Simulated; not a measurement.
Results of a calculation; reference values are marked as such.
These are the eigenvalues of the occupied orbitals of an atom or ion with whole-number occupations (hartree). Level of theory: scalar-relativistic Kohn-Sham, SCAN, spin-polarised, spherical densities, finite nucleus; meta-GGA in the generalised Kohn-Sham scheme; Fermi nuclear charge, rms radius of each element as measured or else 0.836 A^(1/3) + 0.57 fm (a radial shooting solver on a logarithmic mesh with Libxc functionals).

1s down: -5114.929
1s up: -5114.928
2s up: -987.4174
2s down: -987.4140
2p up: -797.6136
2p down: -797.6104
3s up: -257.2005
3s down: -257.1704
3p up: -205.2297
3p down: -205.1945
3d up: -164.9919
3d down: -164.9595
4s up: -70.05780
4s down: -70.03206
4p up: -53.08199
4p down: -53.05955
4d up: -37.68448
4d down: -37.65663
4f up: -22.07289
4f down: -22.02870
5s up: -17.64260
5s down: -17.51436
5p up: -12.23767
5p down: -12.07985
5d up: -6.96050
5d down: -6.78683
6s up: -3.94487
6s down: -3.88316
6p up: -2.60048
6p down: -2.53112
5f up: -2.09673
5f down: -1.91906
6d up: -1.39158

Which element is it, and in what charge state? The configuration may be excited. Open shells, if any, are filled with parallel spins first.

Answer. Z = 99, einsteinium, charge +4: Es4+ in [Rn] 5f8 6d1. The list shows which subshells hold electrons but not how many an open one holds; the 1s level, -5114.9 hartree, gives Z - s = 101.1 by -(Z - s)^2/2, which with screening and relativity narrows Z to a few neighbours, and the depths of the outer levels then fix element, charge and occupations together.

The run behind this needed 0.45 s (wall time) on one thread of Arm Neoverse N1. The host was shared with other jobs, which can slow a run.
